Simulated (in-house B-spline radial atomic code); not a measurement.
Whole-atom quantities along the 81-electron series, configuration [Xe] 4f14 5d10 6s2 6p1. Breit and QED terms are first order and not part of the total energy; the density at the nucleus is averaged over the nuclear charge. Computed with an all-electron radial atomic-structure program (B-spline basis): Dirac-Hartree-Fock, average of the configuration, finite nuclei.

```json
{"ion": "Tl", "Z": "81", "E/Z² (Eh)": "-3.0902", "Σ<r²> (bohr²)": "71.454", "n(0)/Z³ (bohr⁻³)": "4.288", "Lamb diamagnetic shielding (ppm)": "11225.2", "repulsion over attraction": "0.14604", "Breit energy (eV)": "630.35", "self-energy (eV)": "543.24", "vacuum polarisation (eV)": "-108.4", "Dirac less non-relativistic energy (Eh)": "-1313.02"}
{"ion": "Pb+", "Z": "82", "E/Z² (Eh)": "?", "Σ<r²> (bohr²)": "?", "n(0)/Z³ (bohr⁻³)": "?", "Lamb diamagnetic shielding (ppm)": "?", "repulsion over attraction": "?", "Breit energy (eV)": "?", "self-energy (eV)": "?", "vacuum polarisation (eV)": "?", "Dirac less non-relativistic energy (Eh)": "?"}
{"ion": "Bi2+", "Z": "83", "E/Z² (Eh)": "-3.1303", "Σ<r²> (bohr²)": "49.985", "n(0)/Z³ (bohr⁻³)": "4.6678", "Lamb diamagnetic shielding (ppm)": "11677.8", "repulsion over attraction": "0.14388", "Breit energy (eV)": "687.38", "self-energy (eV)": "599.39", "vacuum polarisation (eV)": "-123.2", "Dirac less non-relativistic energy (Eh)": "-1470.13"}
{"ion": "Po3+", "Z": "84", "E/Z² (Eh)": "-3.1504", "Σ<r²> (bohr²)": "44.529", "n(0)/Z³ (bohr⁻³)": "4.866", "Lamb diamagnetic shielding (ppm)": "11907.3", "repulsion over attraction": "0.14271", "Breit energy (eV)": "717.34", "self-energy (eV)": "629.33", "vacuum polarisation (eV)": "-131.29", "Dirac less non-relativistic energy (Eh)": "-1554.37"}
{"ion": "At4+", "Z": "85", "E/Z² (Eh)": "-3.1704", "Σ<r²> (bohr²)": "40.307", "n(0)/Z³ (bohr⁻³)": "5.103", "Lamb diamagnetic shielding (ppm)": "12139.5", "repulsion over attraction": "0.1415", "Breit energy (eV)": "748.31", "self-energy (eV)": "660.59", "vacuum polarisation (eV)": "-139.94", "Dirac less non-relativistic energy (Eh)": "-1642.78"}
{"ion": "Rn5+", "Z": "86", "E/Z² (Eh)": "-3.1904", "Σ<r²> (bohr²)": "36.88", "n(0)/Z³ (bohr⁻³)": "5.2745", "Lamb diamagnetic shielding (ppm)": "12373.9", "repulsion over attraction": "0.14025", "Breit energy (eV)": "780.26", "self-energy (eV)": "693.2", "vacuum polarisation (eV)": "-148.98", "Dirac less non-relativistic energy (Eh)": "-1734.96"}
{"ion": "Fr6+", "Z": "87", "E/Z² (Eh)": "-3.2105", "Σ<r²> (bohr²)": "34.011", "n(0)/Z³ (bohr⁻³)": "5.5236", "Lamb diamagnetic shielding (ppm)": "12611.8", "repulsion over attraction": "0.13898", "Breit energy (eV)": "813.3", "self-energy (eV)": "727.26", "vacuum polarisation (eV)": "-158.72", "Dirac less non-relativistic energy (Eh)": "-1831.86"}
{"ion": "Ra7+", "Z": "88", "E/Z² (Eh)": "-3.2305", "Σ<r²> (bohr²)": "31.557", "n(0)/Z³ (bohr⁻³)": "5.7763", "Lamb diamagnetic shielding (ppm)": "12852.7", "repulsion over attraction": "0.13768", "Breit energy (eV)": "847.41", "self-energy (eV)": "762.85", "vacuum polarisation (eV)": "-169.07", "Dirac less non-relativistic energy (Eh)": "-1933.25"}
{"ion": "Ac8+", "Z": "89", "E/Z² (Eh)": "?", "Σ<r²> (bohr²)": "?", "n(0)/Z³ (bohr⁻³)": "?", "Lamb diamagnetic shielding (ppm)": "?", "repulsion over attraction": "?", "Breit energy (eV)": "?", "self-energy (eV)": "?", "vacuum polarisation (eV)": "?", "Dirac less non-relativistic energy (Eh)": "?"}
{"ion": "Th9+", "Z": "90", "E/Z² (Eh)": "-3.2707", "Σ<r²> (bohr²)": "27.546", "n(0)/Z³ (bohr⁻³)": "6.3195", "Lamb diamagnetic shielding (ppm)": "13344.5", "repulsion over attraction": "0.13503", "Breit energy (eV)": "919.01", "self-energy (eV)": "838.87", "vacuum polarisation (eV)": "-191.76", "Dirac less non-relativistic energy (Eh)": "-2150.4"}
{"ion": "Pa10+", "Z": "91", "E/Z² (Eh)": "-3.2909", "Σ<r²> (bohr²)": "25.877", "n(0)/Z³ (bohr⁻³)": "6.6895", "Lamb diamagnetic shielding (ppm)": "13596.5", "repulsion over attraction": "0.13368", "Breit energy (eV)": "956.6", "self-energy (eV)": "879.5", "vacuum polarisation (eV)": "-204.42", "Dirac less non-relativistic energy (Eh)": "-2267.05"}
{"ion": "U11+", "Z": "92", "E/Z² (Eh)": "-3.3109", "Σ<r²> (bohr²)": "24.382", "n(0)/Z³ (bohr⁻³)": "6.9214", "Lamb diamagnetic shielding (ppm)": "13850.9", "repulsion over attraction": "0.13234", "Breit energy (eV)": "995.3", "self-energy (eV)": "921.93", "vacuum polarisation (eV)": "-217.45", "Dirac less non-relativistic energy (Eh)": "-2388.06"}
{"ion": "Np12+", "Z": "93", "E/Z² (Eh)": "?", "Σ<r²> (bohr²)": "?", "n(0)/Z³ (bohr⁻³)": "?", "Lamb diamagnetic shielding (ppm)": "?", "repulsion over attraction": "?", "Breit energy (eV)": "?", "self-energy (eV)": "?", "vacuum polarisation (eV)": "?", "Dirac less non-relativistic energy (Eh)": "?"}
{"ion": "Pu13+", "Z": "94", "E/Z² (Eh)": "-3.3514", "Σ<r²> (bohr²)": "21.807", "n(0)/Z³ (bohr⁻³)": "7.6216", "Lamb diamagnetic shielding (ppm)": "14373.7", "repulsion over attraction": "0.1296", "Breit energy (eV)": "1076.59", "self-energy (eV)": "1012.89", "vacuum polarisation (eV)": "-246.64", "Dirac less non-relativistic energy (Eh)": "-2648.22"}
{"ion": "Am14+", "Z": "95", "E/Z² (Eh)": "-3.3718", "Σ<r²> (bohr²)": "20.689", "n(0)/Z³ (bohr⁻³)": "8.0118", "Lamb diamagnetic shielding (ppm)": "14641.8", "repulsion over attraction": "0.12822", "Breit energy (eV)": "1119.21", "self-energy (eV)": "1061.55", "vacuum polarisation (eV)": "-262.72", "Dirac less non-relativistic energy (Eh)": "-2787.34"}
```

Problem. Fill in the row of Pb+.

Solution. E/Z² (Eh): -3.1103; Σ<r²> (bohr²): 57.685; n(0)/Z³ (bohr⁻³): 4.4718; Lamb diamagnetic shielding (ppm): 11450.5; repulsion over attraction: 0.145; Breit energy (eV): 658.39; self-energy (eV): 570.71; vacuum polarisation (eV): -115.57; Dirac less non-relativistic energy (Eh): -1389.71.

Problem. Fill in the row of Ac8+.

Solution. E/Z² (Eh): -3.2506; Σ<r²> (bohr²): 29.423; n(0)/Z³ (bohr⁻³): 6.0867; Lamb diamagnetic shielding (ppm): 13097.3; repulsion over attraction: 0.13636; Breit energy (eV): 882.67; self-energy (eV): 800.04; vacuum polarisation (eV): -180.18; Dirac less non-relativistic energy (Eh): -2039.64.

Problem. Fill in the row of Np12+.

Solution. E/Z² (Eh): -3.3312; Σ<r²> (bohr²): 23.032; n(0)/Z³ (bohr⁻³): 7.3579; Lamb diamagnetic shielding (ppm): 14111.2; repulsion over attraction: 0.13096; Breit energy (eV): 1035.38; self-energy (eV): 966.4; vacuum polarisation (eV): -231.87; Dirac less non-relativistic energy (Eh): -2515.88.

Problem. With what power of Z does the column «Dirac less non-relativistic energy (Eh)» change over this range?

Solution. A fit of the logarithm of its size against log Z from Z = 81 to 95 has slope 4.72. An unscreened hydrogenic electron would give 4 at low Z; screening and relativity both raise the apparent power.

Timing: 30 timed runs behind this needed 0.09 to 2.2 s of wall time each (median 0.77 s), on one thread (processor not recorded).
